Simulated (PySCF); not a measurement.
## Telling isomers of C$_{6}$H$_{4}$F$_{2}$ apart by NMR

How the numbers were obtained: PBE0/pcSseg-1 with gauge-including orbitals, geometry: GFN2-xTB, in PySCF (fast rotation and ring inversion assumed for equivalent nuclei, one computed conformer, no solvent model, relativity neglected).

Scale: ¹H (31.72 ppm) and ¹³C (186.93 ppm) vs TMS (reference shieldings calculated alike). Splittings of carbon signals by F and P are missing where no couplings were computed. Where no couplings were computed, multiplicities follow the n + 1 count of equivalent neighbours, and m marks all less simple cases (inequivalent or close neighbours, rings, F or P nearby). Shifts are as computed. Against solution values, carbons near 30 ppm lie about +3 ppm off and those near 130 ppm about +5 ppm. Of 246 compounds with measured shifts, 49 miss one by over three times the rms of a fit or turn the order of signals round; such compounds aren't used in these exercises.

(1) Tabulate the signals of `Fc1ccccc1F`, `Fc1ccc(F)cc1` and their relative energies.

(2) What is the quickest way to tell Fc1ccccc1F from Fc1ccc(F)cc1?

Answers

(1) 
```tsv
SMILES	carbon types	δC	δH	E rel. (kcal/mol)
Fc1ccccc1F	2×C 4×CH	160.7, 129.7, 124.5	7.50 (m, 2H), 7.36 (m, 2H)	3.5
Fc1ccc(F)cc1	2×C 4×CH	168.3, 122.6	7.34 (m, 4H)	0.0
```

Energies are electronic energies at PBE0/pcSseg-1 on these geometries, without zero-point or thermal terms, each for the one conformer computed, which needn't be the lowest.

(2) Count the carbon signals: 3 against 2. The first has an aromatic carbon bearing fluorine (C) at 160.7 ppm, the second an aromatic carbon bearing fluorine (C) at 168.3 ppm.

Of two timed runs behind this (PBE0/pcSseg-1 NMR shielding; inputs of 12 atoms), the shorter took 16 s of wall time and the longer 17 s, on one thread of Intel Xeon at 2.3 GHz (where recorded). Some hosts were shared with other jobs, which can slow a run.
